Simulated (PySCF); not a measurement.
GeH₄SeZn. Atoms are numbered in the order given.

```xyz
7

Zn     0.0109     0.0244    -0.0366
Se     0.9354     1.2868    -1.7580
H      2.2912     0.8898    -1.3215
Ge    -0.9634    -1.2700     1.7403
H     -1.0798    -2.7681     1.3735
H     -0.1248    -1.1871     3.0377
H     -2.3875    -0.7787     2.0926
```

Coordinates come from a B3LYP-D3(BJ)/def2-SVP optimisation. The structure was generated by enumeration; whether it is a known compound was not checked. Other conformers were not sampled.

These are PBE0/def2-TZVPD run with PySCF values and carry that method's errors.

Mulliken values depend strongly on the basis, most of all with diffuse functions as here. ESP charges are fitted to the potential on shells at 1.4 to 2.0 van der Waals radii. Atomic charges (e):

| atom | meta-Löwdin | ESP fit | Mulliken | IAO |
|---|---|---|---|---|
| Zn1 | 0.98 | 0.45 | 0.03 | 1.08 |
| Se2 | -0.65 | -0.37 | -0.32 | -0.69 |
| H3 | 0.07 | 0.10 | 0.16 | 0.06 |
| Ge4 | -0.28 | -0.21 | -0.04 | -0.26 |
| H5 | -0.04 | 0.00 | 0.05 | -0.06 |
| H6 | -0.04 | 0.00 | 0.05 | -0.06 |
| H7 | -0.04 | 0.02 | 0.05 | -0.06 |
